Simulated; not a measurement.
The input:
Input:
```yaml
crystal:
  periodic: [false, false, false]
  atoms:
    - {symbol: Ge, position_ang: [-0.00000000, -0.00000000, -1.45814979]}
    - {symbol: Te, position_ang: [0.00000000, 0.00000000, 0.89732295]}
basis:
  gaussian:
    orbitals: 3-21G.json
hamiltonian:
  xc: cam_b3lyp
```
The basis file holds 3-21G in the JSON format of the Basis Set Exchange.

What does this run give for the number of basis functions, total energy?


The number of basis functions is 56 and the total energy is -8653.1695 Eh.
